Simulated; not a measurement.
Values are calculated unless marked as measured or tabulated.
Excited configurations of the astatine ion At2+: one electron is placed in a higher orbital outside [Hg] 6p2. The ground configuration is [Hg] 6p3. Level of theory: scalar-relativistic Kohn-Sham, r2SCAN, spin-polarised, spherical densities, finite nucleus; open shells are filled with parallel spins first (spin-orbit coupling, left out, can overturn this in heavy ions); meta-GGA in the generalised Kohn-Sham scheme; Fermi nuclear charge, rms radius 5.5391 fm (a radial shooting solver on a logarithmic mesh with Libxc functionals). Excitation = E - E(ground); binding = E(ion) - E, where the ion is the core of charge +3; n* = 3/sqrt(2 binding) in atomic units, and the quantum defect is n - n*.

| outer orbital | excitation (eV) | binding (eV) | n* | quantum defect | eigenvalue (eV) | <r> (bohr) |
|---|---|---|---|---|---|---|
| 5f | 19.261 | 9.693 | 3.554 | 1.446 | -6.956 | 3.743 |
| 6d | 14.528 | 14.426 | 2.913 | 3.087 | -11.632 | 3.468 |
| 6f | 22.580 | 6.374 | 4.383 | 1.617 | -5.182 | 7.662 |
| 7s | 13.846 | 15.108 | 2.847 | 4.153 | -13.167 | 4.214 |
| 7p | 17.365 | 11.589 | 3.251 | 3.749 | -10.028 | 5.214 |
| 7d | 21.162 | 7.792 | 3.964 | 3.036 | -6.571 | 7.164 |
| 7f | 24.644 | 4.310 | 5.330 | 1.670 | -3.635 | 12.47 |

The Delta-SCF ionisation energy is 28.954 eV (NIST Atomic Spectra Database: 26.58 eV, semi-empirical). Self-interaction in the functional shifts the binding energies and quantum defects, so they are the method's values and not measured ones. Open shells are spherical and high-spin; term and fine-structure splittings are not resolved. Spin-orbit splitting is averaged out at the scalar-relativistic level.

Cost: 9 timed runs behind this needed 0.34 to 0.45 s of wall time each (median 0.38 s), on one thread (processor not recorded).
